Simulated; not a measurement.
Q: Successive ionisation energies (eV) of one element, from differences of total energies of ions in their ground configurations, starting at charge 44: 2184.4, 2261.6, 2339.7, 2418.6, 2498.5, 2579.2, 3003.8, 3079.0, 3154.6, 3230.5, 3306.6, 3402.6, 3481.0, 3559.9, 3639.0, 3718.4, 4179.5, 4257.4, 4334.2, 4432.7, 4512.1, 4590.4. All-electron calculation, scalar-relativistic Kohn-Sham, exchange-only LDA, spin-polarised, spherical densities, point nucleus; open shells are filled with parallel spins first (spin-orbit coupling, left out, can overturn this in heavy ions). Program: a radial shooting solver on a logarithmic mesh with Libxc functionals. Which element is it?

A: Curium (Z = 96). The first species listed is Cm44+ in [Kr] 4d10 4f6, the last Cm65+ in [Ar] 3d10 4s2 4p1.

Timing: 23 timed runs behind this took 0.22 to 0.3 s of wall time each (median 0.26 s), on one thread (processor not recorded).
